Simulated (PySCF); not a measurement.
Q: Write Cartesian coordinates for SnMe(NCO)3, `[CH3][Sn]([N]=C=O)([N]=C=O)[N]=C=O` as optimised with PBE0-D3(BJ)/def2-SVP.

A: 
```xyz
14
C4H3N3O3Sn angstrom
Sn     0.0475    0.0024    0.4083
C      0.0384   -0.1101    2.5079
H     -0.9998   -0.1712    2.8582
H      0.5217    0.7887    2.9115
H      0.5934   -1.0057    2.8152
N      1.9067    0.2411   -0.3090
C      2.6868    0.2399   -1.2276
O      3.4872    0.2513   -2.0765
N     -1.0439    1.5471   -0.2766
C     -1.5645    2.0675   -1.2329
O     -2.0908    2.6153   -2.1183
N     -0.6887   -1.6566   -0.4587
C     -1.2053   -2.1577   -1.4268
O     -1.7082   -2.6958   -2.3316
```

Orientation and origin are arbitrary. Atoms count from 1 in this order. All 3 C–O bonds measure 1.167 Å. All 3 C–N bonds measure 1.205 to 1.207 Å. Sn1 (tin bonded to C and 3 N) is tetrahedral (angles from 106.4° to 112.6°). N6 (nitrogen bonded to C and Sn) is bent (angle 150.7°).

Bonds between heavy atoms (Å): Sn1–C2 2.103, Sn1–N6 2.007, Sn1–N9 2.012, Sn1–N12 2.011, N6–C7 1.205, C7–O8 1.167, N9–C10 1.207, C10–O11 1.167, N12–C13 1.206, C13–O14 1.167.

Method used: PBE0-D3(BJ)/def2-SVP geometry optimisation, gas phase, def2 core potentials past Kr in PySCF 2.14.0.

Point group: near Cs, missed by 0.20 Å at most; the miss may be what the optimiser left on a soft mode. No PBE0-D3(BJ)/def2-SVP frequencies stand behind this structure, so it isn't proved a minimum. The numbers are those of one conformer (C2–Sn1–N6–C7 167°, C2–Sn1–N9–C10 -167°, C2–Sn1–N12–C13 156°).

The PBE0-D3(BJ)/def2-SVP geometry optimisation behind this (14 atoms in its input) needed 7.2 min (wall time) on one thread of Arm Neoverse V1, with a peak memory of 0.78 GiB. The host was shared, so the time is rough.
